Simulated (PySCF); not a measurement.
Ga(H)(F)2(AsH3) (AsF2GaH4), SMILES [AsH3].[F][GaH][F] (of its parts, which are bonded in the computed structure), neutral, multiplicity 1.

The structure is a stationary point at B3LYP-D3(BJ)/def2-SVP. The structure was generated by enumeration; whether it is a known compound was not checked.

Method: PBE/def2-TZVP run with PySCF.

Gas-phase values at a fixed geometry.

Computed frontier levels, gap, dipole moment and polarisability:
```json
{
  "highest_occupied_level": "-7.45 eV",
  "lowest_empty_level": "-1.40 eV",
  "orbital_gap": "6.05 eV",
  "dipole_moment": "4.53 D",
  "quadrupole, principal values (traceless, Buckingham form, about the centre of nuclear charge)": "-7.09, -1.52, 8.61 D·Å",
  "mean_static_polarisability": "61.2 bohr³ (9.06 Å³)",
  "polarisability_principal_values": "54.0, 55.2, 74.3 bohr³"
}
```
